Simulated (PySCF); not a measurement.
PySCF input for GaClBr2, SMILES [Cl][Ga]([Br])[Br], PBE/def2-TZVP. Coordinates come from a PBE0-D3(BJ)/def2-SVP optimisation. The structure was generated by enumeration; whether it is a known compound was not checked.

```python
import numpy as np
from pyscf import gto, scf, dft, lo
from pyscf.data import radii
from pyscf.prop.polarizability import rks as pol

mol = gto.M(
    atom='''
    Ga    0.00000000    0.00000000    0.35457827
    Cl    0.00000000    0.00000000    2.48134793
    Br    0.00000000    1.96692702   -0.75964059
    Br    0.00000000   -1.96692702   -0.75964059
    ''',
    basis='def2-TZVP',
    charge=0,
    spin=0,
    symmetry=True,
    max_memory=1600,
    verbose=4,
)
mf = dft.RKS(mol, xc='pbe').density_fit(auxbasis='def2-universal-jkfit')
mf.grids.level = 3
mf.conv_tol = 1e-10
mf.max_cycle = 100
mf.kernel()
mf.analyze()

# [left out here: the lines that compute and print the populations, bond orders and multipoles]
```

Program output:

```
PySCF version 2.14.0

[INPUT] verbose = 4
[INPUT] num. atoms = 4
[INPUT] num. electrons = 118
[INPUT] charge = 0
[INPUT] spin (= nelec alpha-beta = 2S) = 0
[INPUT] symmetry True subgroup None
[INPUT] Mole.unit = angstrom
[INPUT] Symbol           X                Y                Z      unit          X                Y                Z       unit  Magmom
[INPUT]  1 Ga     0.000000000000   0.000000000000   0.354578270000 AA    0.000000000000   0.000000000000   0.670055820022 Bohr   0.0
[INPUT]  2 Cl     0.000000000000   0.000000000000   2.481347930000 AA    0.000000000000   0.000000000000   4.689068007456 Bohr   0.0
[INPUT]  3 Br     0.000000000000   1.966927020000  -0.759640590000 AA    0.000000000000   3.716953374807  -1.435512668203 Bohr   0.0
[INPUT]  4 Br     0.000000000000  -1.966927020000  -0.759640590000 AA    0.000000000000  -3.716953374807  -1.435512668203 Bohr   0.0

nuclear repulsion = 969.985420556793
point group symmetry = C2v
symmetry origin: [ 0.00000000e+00  0.00000000e+00 -1.92175532e-09]
symmetry axis x: [-1. -0. -0.]
symmetry axis y: [0. 1. 0.]
symmetry axis z: [0. 0. 1.]
num. orbitals of irrep A1 = 69
num. orbitals of irrep A2 = 24
num. orbitals of irrep B1 = 36
num. orbitals of irrep B2 = 52
number of shells = 61
number of NR pGTOs = 369
number of NR cGTOs = 181
basis = def2-TZVP
ecp = {}


******** <class 'pyscf.df.df_jk.DFSymAdaptedRKS'> ********
method = DFSymAdaptedRKS
initial guess = minao
damping factor = 0
level_shift factor = 0
DIIS = <class 'pyscf.scf.diis.CDIIS'>
diis_start_cycle = 1
diis_space = 8
diis_damp = 0
SCF conv_tol = 1e-10
SCF conv_tol_grad = None
SCF max_cycles = 100
direct_scf = False
XC library pyscf.dft.libxc version 7.1.2
    S. Lehtola, C. Steigemann, M. J. T. Oliveira, and M. A. L. Marques,  SoftwareX 7, 1–5 (2018)
XC functionals = pbe
    J. P. Perdew, K. Burke, and M. Ernzerhof,  Phys. Rev. Lett. 77, 3865 (1996)
    J. P. Perdew, K. Burke, and M. Ernzerhof,  Phys. Rev. Lett. 78, 1396 (1997)
[...]
MO #107 (A2 #13), energy= 0.963483229632036 occ= 0
MO #108 (A1 #44), energy= 0.967838769053422 occ= 0
MO #109 (B1 #21), energy= 1.01393363476985 occ= 0
MO #110 (B2 #32), energy= 1.01787775729323 occ= 0
MO #111 (A1 #45), energy= 1.04580962918177 occ= 0
MO #112 (A2 #14), energy= 1.27006526113784 occ= 0
MO #113 (B1 #22), energy= 1.27499902275312 occ= 0
MO #114 (B2 #33), energy= 1.28370984236822 occ= 0
MO #115 (A1 #46), energy= 1.28727527613659 occ= 0
MO #116 (B1 #23), energy= 1.32745392816522 occ= 0
MO #117 (A2 #15), energy= 1.33472627259071 occ= 0
MO #118 (B2 #34), energy= 1.38077470500311 occ= 0
MO #119 (A1 #47), energy= 1.39112821920237 occ= 0
MO #120 (B2 #35), energy= 1.39343042877598 occ= 0
MO #121 (B2 #36), energy= 1.43436707980231 occ= 0
MO #122 (A2 #16), energy= 1.43438860160792 occ= 0
MO #123 (B1 #24), energy= 1.43774660814526 occ= 0
MO #124 (A1 #48), energy= 1.44145814996351 occ= 0
MO #125 (A2 #17), energy= 1.45307928882663 occ= 0
MO #126 (A1 #49), energy= 1.47542889617293 occ= 0
MO #127 (A1 #50), energy= 1.50966316607426 occ= 0
MO #128 (B2 #37), energy= 1.51474970082206 occ= 0
MO #129 (A2 #18), energy= 1.52051388385598 occ= 0
MO #130 (B1 #25), energy= 1.52357450774345 occ= 0
MO #131 (A1 #51), energy= 1.54647504090994 occ= 0
MO #132 (B2 #38), energy= 1.55063174088233 occ= 0
MO #133 (B1 #26), energy= 1.55076236283006 occ= 0
MO #134 (A1 #52), energy= 1.58182008066421 occ= 0
MO #135 (B2 #39), energy= 1.5969091717499 occ= 0
MO #136 (A1 #53), energy= 1.68767126200999 occ= 0
MO #137 (A2 #19), energy= 1.68817598836723 occ= 0
MO #138 (B1 #27), energy= 1.70822345573677 occ= 0
MO #139 (B2 #40), energy= 1.76581266673707 occ= 0
MO #140 (A2 #20), energy= 1.76663489690512 occ= 0
MO #141 (B1 #28), energy= 1.76845597207014 occ= 0
MO #142 (A1 #54), energy= 1.77243641965028 occ= 0
MO #143 (A1 #55), energy= 1.79792213982145 occ= 0
MO #144 (A1 #56), energy= 1.84322162278177 occ= 0
MO #145 (B2 #41), energy= 1.93203784622525 occ= 0
MO #146 (B2 #42), energy= 1.99166661781971 occ= 0
MO #147 (B1 #29), energy= 1.99256221174733 occ= 0
MO #148 (B2 #43), energy= 2.01763323697463 occ= 0
MO #149 (A2 #21), energy= 2.05459877468271 occ= 0
MO #150 (A1 #57), energy= 2.08393151216372 occ= 0
MO #151 (A1 #58), energy= 2.09236195014612 occ= 0
MO #152 (B1 #30), energy= 2.1189413217968 occ= 0
MO #153 (B2 #44), energy= 2.15505185144296 occ= 0
MO #154 (B1 #31), energy= 2.16677105275484 occ= 0
MO #155 (A1 #59), energy= 2.21826794358677 occ= 0
MO #156 (A2 #22), energy= 2.2500473301608 occ= 0
MO #157 (A1 #60), energy= 2.32433674237364 occ= 0
MO #158 (B2 #45), energy= 2.32490778347703 occ= 0
MO #159 (B1 #32), energy= 2.3887916833697 occ= 0
MO #160 (B2 #46), energy= 2.51443558258831 occ= 0
MO #161 (A1 #61), energy= 2.69750885157172 occ= 0
MO #162 (B1 #33), energy= 3.10015330358813 occ= 0
MO #163 (B2 #47), energy= 3.72201311519409 occ= 0
MO #164 (A1 #62), energy= 3.81866520555849 occ= 0
MO #165 (A2 #23), energy= 3.8714559484286 occ= 0
MO #166 (B1 #34), energy= 3.87642532524336 occ= 0
MO #167 (B2 #48), energy= 3.88967025144258 occ= 0
MO #168 (A1 #63), energy= 3.89142149548249 occ= 0
MO #169 (B1 #35), energy= 3.94844971098408 occ= 0
MO #170 (A2 #24), energy= 3.97203002485711 occ= 0
MO #171 (B2 #49), energy= 4.03899248602958 occ= 0
MO #172 (A1 #64), energy= 4.0456784740055 occ= 0
MO #173 (A1 #65), energy= 4.23163227710245 occ= 0
MO #174 (B2 #50), energy= 4.34524910885674 occ= 0
MO #175 (A1 #66), energy= 5.10575238677768 occ= 0
MO #176 (B2 #51), energy= 7.20988811410863 occ= 0
MO #177 (A1 #67), energy= 7.30303092662551 occ= 0
MO #178 (B1 #36), energy= 10.5210734613508 occ= 0
MO #179 (B2 #52), energy= 10.5411730214067 occ= 0
MO #180 (A1 #68), energy= 10.8386284870896 occ= 0
MO #181 (A1 #69), energy= 24.6526886583901 occ= 0
 ** Mulliken pop on meta-lowdin orthogonal AOs  **
 ** Mulliken pop  **
pop of  0 Ga 1s           1.99997
pop of  0 Ga 2s           1.99959
pop of  0 Ga 3s           1.99663
pop of  0 Ga 4s           0.94603
pop of  0 Ga 5s           0.01594
pop of  0 Ga 6s           0.00104
pop of  0 Ga 2px          1.99995
pop of  0 Ga 2py          1.99995
pop of  0 Ga 2pz          1.99995
pop of  0 Ga 3px          1.99987
pop of  0 Ga 3py          1.99983
pop of  0 Ga 3pz          1.99983
pop of  0 Ga 4px          0.37108
pop of  0 Ga 4py          0.51523
pop of  0 Ga 4pz          0.51813
pop of  0 Ga 5px          0.00376
pop of  0 Ga 5py          0.01833
pop of  0 Ga 5pz          0.01793
pop of  0 Ga 6px          0.00024
pop of  0 Ga 6py          0.00050
pop of  0 Ga 6pz          0.00041
pop of  0 Ga 3dxy         1.99863
pop of  0 Ga 3dyz         1.99778
pop of  0 Ga 3dz^2        1.99739
pop of  0 Ga 3dxz         1.99866
pop of  0 Ga 3dx2-y2      1.99755
pop of  0 Ga 4dxy         0.00303
pop of  0 Ga 4dyz         0.00394
pop of  0 Ga 4dz^2        0.00305
pop of  0 Ga 4dxz         0.00314
pop of  0 Ga 4dx2-y2      0.00185
pop of  0 Ga 5dxy         0.00238
pop of  0 Ga 5dyz         0.00115
pop of  0 Ga 5dz^2        0.00097
pop of  0 Ga 5dxz         0.00231
pop of  0 Ga 5dx2-y2      0.00102
pop of  0 Ga 6dxy         0.00032
pop of  0 Ga 6dyz         0.00120
pop of  0 Ga 6dz^2        0.00092
pop of  0 Ga 6dxz         0.00035
pop of  0 Ga 6dx2-y2      0.00052
pop of  0 Ga 4f-3         0.00092
pop of  0 Ga 4f-2         0.00042
pop of  0 Ga 4f-1         0.00154
pop of  0 Ga 4f+0         0.00196
pop of  0 Ga 4f+1         0.00079
pop of  0 Ga 4f+2         0.00163
pop of  0 Ga 4f+3         0.00103
pop of  1 Cl 1s           1.99999
pop of  1 Cl 2s           1.99964
pop of  1 Cl 3s           1.84759
pop of  1 Cl 4s           0.00150
pop of  1 Cl 5s           0.00020
pop of  1 Cl 2px          1.99989
pop of  1 Cl 2py          1.99990
pop of  1 Cl 2pz          1.99987
pop of  1 Cl 3px          1.87220
pop of  1 Cl 3py          1.92340
pop of  1 Cl 3pz          1.55800
pop of  1 Cl 4px          0.00056
pop of  1 Cl 4py          0.00116
pop of  1 Cl 4pz          0.00146
pop of  1 Cl 5px          0.00012
pop of  1 Cl 5py          0.00013
pop of  1 Cl 5pz          0.00028
pop of  1 Cl 6px          0.00005
pop of  1 Cl 6py          0.00011
pop of  1 Cl 6pz          0.00004
pop of  1 Cl 3dxy         0.00004
pop of  1 Cl 3dyz         0.00275
pop of  1 Cl 3dz^2        0.00835
pop of  1 Cl 3dxz         0.00311
pop of  1 Cl 3dx2-y2      0.00006
pop of  1 Cl 4dxy         0.00001
pop of  1 Cl 4dyz         0.00017
pop of  1 Cl 4dz^2        0.00050
pop of  1 Cl 4dxz         0.00021
pop of  1 Cl 4dx2-y2      0.00001
pop of  1 Cl 4f-3         0.00000
pop of  1 Cl 4f-2         0.00001
pop of  1 Cl 4f-1         0.00022
pop of  1 Cl 4f+0         0.00060
pop of  1 Cl 4f+1         0.00023
pop of  1 Cl 4f+2         0.00001
pop of  1 Cl 4f+3         0.00000
pop of  2 Br 1s           1.99997
pop of  2 Br 2s           1.99923
pop of  2 Br 3s           1.99880
pop of  2 Br 4s           1.89392
pop of  2 Br 5s           0.00174
pop of  2 Br 6s           0.00184
pop of  2 Br 2px          1.99998
pop of  2 Br 2py          1.99998
pop of  2 Br 2pz          1.99998
pop of  2 Br 3px          1.99973
pop of  2 Br 3py          1.99967
pop of  2 Br 3pz          1.99972
pop of  2 Br 4px          1.86472
pop of  2 Br 4py          1.58151
pop of  2 Br 4pz          1.81348
pop of  2 Br 5px          0.00063
pop of  2 Br 5py          0.00176
pop of  2 Br 5pz          0.00134
pop of  2 Br 6px          0.00022
pop of  2 Br 6py          0.00036
pop of  2 Br 6pz          0.00032
pop of  2 Br 3dxy         1.99987
pop of  2 Br 3dyz         1.99986
pop of  2 Br 3dz^2        1.99988
pop of  2 Br 3dxz         1.99989
pop of  2 Br 3dx2-y2      1.99987
pop of  2 Br 4dxy         0.00228
pop of  2 Br 4dyz         0.00508
pop of  2 Br 4dz^2        0.00158
pop of  2 Br 4dxz         0.00081
pop of  2 Br 4dx2-y2      0.00364
pop of  2 Br 5dxy         0.00021
pop of  2 Br 5dyz         0.00043
pop of  2 Br 5dz^2        0.00016
pop of  2 Br 5dxz         0.00009
pop of  2 Br 5dx2-y2      0.00032
pop of  2 Br 6dxy         0.00001
pop of  2 Br 6dyz         0.00002
pop of  2 Br 6dz^2        0.00001
pop of  2 Br 6dxz         0.00001
pop of  2 Br 6dx2-y2      0.00002
pop of  2 Br 4f-3         0.00024
pop of  2 Br 4f-2         0.00018
pop of  2 Br 4f-1         0.00030
pop of  2 Br 4f+0         0.00021
pop of  2 Br 4f+1         0.00000
pop of  2 Br 4f+2         0.00046
pop of  2 Br 4f+3         0.00019
pop of  3 Br 1s           1.99997
pop of  3 Br 2s           1.99923
pop of  3 Br 3s           1.99880
pop of  3 Br 4s           1.89392
pop of  3 Br 5s           0.00174
pop of  3 Br 6s           0.00184
pop of  3 Br 2px          1.99998
pop of  3 Br 2py          1.99998
pop of  3 Br 2pz          1.99998
pop of  3 Br 3px          1.99973
pop of  3 Br 3py          1.99967
pop of  3 Br 3pz          1.99972
pop of  3 Br 4px          1.86472
pop of  3 Br 4py          1.58151
pop of  3 Br 4pz          1.81348
pop of  3 Br 5px          0.00063
pop of  3 Br 5py          0.00176
pop of  3 Br 5pz          0.00134
pop of  3 Br 6px          0.00022
pop of  3 Br 6py          0.00036
pop of  3 Br 6pz          0.00032
pop of  3 Br 3dxy         1.99987
pop of  3 Br 3dyz         1.99986
pop of  3 Br 3dz^2        1.99988
pop of  3 Br 3dxz         1.99989
pop of  3 Br 3dx2-y2      1.99987
pop of  3 Br 4dxy         0.00228
pop of  3 Br 4dyz         0.00508
pop of  3 Br 4dz^2        0.00158
pop of  3 Br 4dxz         0.00081
pop of  3 Br 4dx2-y2      0.00364
pop of  3 Br 5dxy         0.00021
pop of  3 Br 5dyz         0.00043
pop of  3 Br 5dz^2        0.00016
pop of  3 Br 5dxz         0.00009
pop of  3 Br 5dx2-y2      0.00032
pop of  3 Br 6dxy         0.00001
pop of  3 Br 6dyz         0.00002
pop of  3 Br 6dz^2        0.00001
pop of  3 Br 6dxz         0.00001
pop of  3 Br 6dx2-y2      0.00002
pop of  3 Br 4f-3         0.00024
pop of  3 Br 4f-2         0.00018
pop of  3 Br 4f-1         0.00030
pop of  3 Br 4f+0         0.00021
pop of  3 Br 4f+1         0.00000
pop of  3 Br 4f+2         0.00046
pop of  3 Br 4f+3         0.00019
 [note: PySCF takes these on meta-Lowdin orbitals]
 ** Mulliken atomic charges  **
charge of    0Ga =      0.57140
charge of    1Cl =     -0.22236
charge of    2Br =     -0.17452
charge of    3Br =     -0.17452
Dipole moment(X, Y, Z, Debye):  0.00000,  0.00000, -0.34539
Mulliken charges [ 0.528 -0.188 -0.17  -0.17 ] spin [0. 0. 0. 0.]
lowdin charges [-0.7276  0.2384  0.2446  0.2446] spin [0. 0. 0. 0.]
meta_lowdin charges [ 0.5714 -0.2224 -0.1745 -0.1745] spin [0. 0. 0. 0.]
IAO charges [ 0.5939 -0.249  -0.1725 -0.1725] spin [0. 0. 0. 0.]
bond order Ga1-Cl2: Mayer 1.170, Wiberg (Lowdin) 1.897
bond order Ga1-Br3: Mayer 1.158, Wiberg (Lowdin) 1.912
bond order Ga1-Br4: Mayer 1.158, Wiberg (Lowdin) 1.912
dipole / D [ 0.      0.     -0.3454] traceless quadrupole (Buckingham) / D A [[ 3.8026  0.      0.    ]
 [ 0.     -0.6058  0.    ]
 [ 0.      0.     -3.1968]]
ESP charges [ 0.3815 -0.1507 -0.1154 -0.1154]
Isotropic polarizability 80.6782387011
Polarizability anisotropy 40.2525974047
```

Self-consistency was reached.
